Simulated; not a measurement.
Cost and result up the ladder for Cu(CO)(NH2) (CH2CuNO) (6 atoms). The state is a singlet with charge 0. Geometry: B3LYP-D4/def2-SVP.

Cartesian coordinates in Å:
```
Cu -0.200 -0.186 -0.134
C -1.030 -1.631 -0.824
O -1.514 -2.571 -1.245
N 0.629 1.252 0.555
H 0.706 1.422 1.555
H 1.409 1.716 0.094
```

The program on 4 threads of Arm Neoverse V2 on a shared host. Times are rough, and most runs start from the orbitals of an earlier one. PBE0-D4/def2-TZVPD serves as the yardstick here, not as an exact answer. Differences are given only for rows in sets of like size (and for xTB, whose basis is part of the method), since another set adds its own error. Binding counts from free atoms at the same level (Cu doublet, C triplet, O triplet, N quartet, H doublet; other spins of the atoms weren't run), without zero-point energy or a counterpoise term.

The 6-31G sets use Cartesian d functions. B3LYP takes the VWN-RPA correlation. Correlated methods freeze 12 core orbitals.

Correlated methods converge slowly with the basis.

| level | functions | wall time |
| --- | --- | --- |
| HF/6-31G | 60 | 0.25 s |
| PBE-D4/def2-SVP | 83 | 0.7 s |
| LDA (SPW92)/def2-TZVP | 150 | 0.75 s |
| B3LYP-D4/6-31G | 60 | 0.75 s |
| PBE0-D4/def2-SVP | 83 | 0.91 s |
| revPBE-D4/def2-TZVP | 150 | 1.2 s |
| PBE0-D4/def2-TZVP | 150 | 1.6 s |
| BHLYP-D4/def2-TZVP | 150 | 1.8 s |
| PBE0-D4/def2-TZVPD | 180 | 2.2 s |
| r2SCAN-D4/def2-TZVP | 150 | 2.6 s |
| r2SCANh-D4/def2-TZVP | 150 | 2.8 s |
| r2SCAN-D4/def2-TZVPD | 180 | 3.3 s |
| B97M-V/def2-TZVP | 150 | 4.3 s |
| CCSD(T)/def2-TZVPP | 185 | 46 s |

Task: Estimate what each level gives for the binding energy per atom (eV).

Result: 
```json
{"level": "HF/6-31G", "binding energy per atom (eV)": "2.18", "difference from PBE0-D4/def2-TZVPD (eV)": "–"}
{"level": "PBE-D4/def2-SVP", "binding energy per atom (eV)": "4.18", "difference from PBE0-D4/def2-TZVPD (eV)": "–"}
{"level": "LDA (SPW92)/def2-TZVP", "binding energy per atom (eV)": "4.66", "difference from PBE0-D4/def2-TZVPD (eV)": "0.81"}
{"level": "B3LYP-D4/6-31G", "binding energy per atom (eV)": "3.89", "difference from PBE0-D4/def2-TZVPD (eV)": "–"}
{"level": "PBE0-D4/def2-SVP", "binding energy per atom (eV)": "3.89", "difference from PBE0-D4/def2-TZVPD (eV)": "–"}
{"level": "revPBE-D4/def2-TZVP", "binding energy per atom (eV)": "3.95", "difference from PBE0-D4/def2-TZVPD (eV)": "0.09"}
{"level": "PBE0-D4/def2-TZVP", "binding energy per atom (eV)": "3.84", "difference from PBE0-D4/def2-TZVPD (eV)": "-0.01"}
{"level": "BHLYP-D4/def2-TZVP", "binding energy per atom (eV)": "3.55", "difference from PBE0-D4/def2-TZVPD (eV)": "-0.30"}
{"level": "PBE0-D4/def2-TZVPD", "binding energy per atom (eV)": "3.86", "difference from PBE0-D4/def2-TZVPD (eV)": "0.00"}
{"level": "r2SCAN-D4/def2-TZVP", "binding energy per atom (eV)": "3.94", "difference from PBE0-D4/def2-TZVPD (eV)": "0.09"}
{"level": "r2SCANh-D4/def2-TZVP", "binding energy per atom (eV)": "3.85", "difference from PBE0-D4/def2-TZVPD (eV)": "-0.01"}
{"level": "r2SCAN-D4/def2-TZVPD", "binding energy per atom (eV)": "3.95", "difference from PBE0-D4/def2-TZVPD (eV)": "0.10"}
{"level": "B97M-V/def2-TZVP", "binding energy per atom (eV)": "3.89", "difference from PBE0-D4/def2-TZVPD (eV)": "0.04"}
{"level": "CCSD(T)/def2-TZVPP", "binding energy per atom (eV)": "3.76", "difference from PBE0-D4/def2-TZVPD (eV)": "-0.09"}
```
